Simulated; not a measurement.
Values are calculated unless marked as measured or tabulated.
Question: The mean radii <r> (bohr) of the occupied orbitals of an atom or ion are listed with their occupations. Level of theory: Dirac Kohn-Sham, PBE, spin-unpolarised, spherical densities, point nucleus (a radial shooting solver on a logarithmic mesh with Libxc functionals).

orbital  occ.      <r>
1s1/2       2  0.01449
2s1/2       2  0.05814

Name the element and its charge. Open shells, if any, are shared by 2j + 1.

Answer: Z = 88, radium, charge +84: Ra84+ in [He] 2s2. The 1s radius gives Z: for a bare nucleus <r> = (2 gamma + 1)/(2Z) with gamma = sqrt(1 - (Z/c)^2), 0.01439 bohr for Z = 88, and screening makes it slightly larger (0.01449 here). The occupations add up to 4, and the charge is Z minus that.

Time and hardware: the calculation behind this took 0.02 s of wall time on one thread (processor not recorded).
